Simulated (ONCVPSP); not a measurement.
## What the settings do to the ONCV potential of Es (Z = 99)

Base potential:

| Item | Value |
| --- | --- |
| Element | Es |
| Generator | ONCVPSP 4.0.1 |
| Type | optimised norm-conserving Vanderbilt (ONCV) |
| Functional | PBE |
| Relativity | scalar-relativistic |
| Frozen core | [Xe] 4f14 5d10 |
| Valence charge | 21 |
| Reference configuration | 5f11 6s2 6p6 7s2 |
| Partial waves | 6s+7s: rc 2.40 bohr, ncon 5, nbas 9, qcut 3.8 1/bohr, 2 projectors; 6p: rc 2.25 bohr, ncon 5, nbas 9, qcut 5.1 1/bohr, 1 projector; d scattering state at 0.11 Ha: rc 2.50 bohr, ncon 5, nbas 8, qcut 4.2 1/bohr, 2 projectors, debl 3 Ha; 5f: rc 1.20 bohr, ncon 4, nbas 9, qcut 12.1 1/bohr, 1 projector |
| Local potential | polynomial inside 0.80 bohr (lpopt 4, dvloc0 6 Ha) |
| Core correction | none |

In the d channel the program set the typed energies aside and used 0.050, 3.050 Ha.

Cutoffs, loose and tight: the cutoffs (Ha) at which the residual kinetic energy of the hardest occupied pseudo-wave falls to 1 and 0.1 mHa per electron. They do not see the model core or the augmentation charge, which bear on the density cutoff. Test errors are all-electron minus pseudo excitation energies from the reference, over the configurations 5f11 6s2 6p6 7s1; 5f11 6s2 6p6 7s0; 5f10 6s2 6p6 7s0; 5f11 6s1 6p6 7s2. A dash means not determined; rows that change the core or the reference have their own tests.

A true bound ghost makes a file unfit for plane-wave use even where its test errors are small: the radial tests pick states by their node count and pass the ghost by.

```tsv
change	outcome	cutoff, loose	cutoff, tight	bound ghosts	GHOST(+) flags above zero	largest test error (meV)
base	generated, projector energies reset by the program	65 Ha	75 Ha	s, p	d	-182
reference 5f11 6s2 6p6 7s1 7p1; wave 6p: rc 2.25 bohr, ncon 5, nbas 9, qcut 5.1 1/bohr, 1 projector becomes 6p+7p: rc 2.25 bohr, ncon 5, nbas 9, qcut 5.1 1/bohr, 2 projectors	generated, projector energies reset by the program	65 Ha	75 Ha	s, p	d	-30
local potential polynomial inside 0.80 bohr (lpopt 4, dvloc0 9.5 Ha)	generated, projector energies reset by the program	65 Ha	75 Ha	s, p	d	-192
d: ncon 4, nbas 7	generated, projector energies reset by the program	65 Ha	75 Ha	s, p	d	-182
f: qcut 13.2	generated, projector energies reset by the program	71 Ha	79 Ha	s, p	d	-183
d: qcut 6.5	generated, projector energies reset by the program	65 Ha	75 Ha	s, p	d	-182
p: rc 2.56	generated, projector energies reset by the program	65 Ha	75 Ha	s, p	d	-170
```

Cost: 7 timed runs behind this needed 6.3 to 8.1 s of wall time each (median 6.4 s), on one thread (processor not recorded).
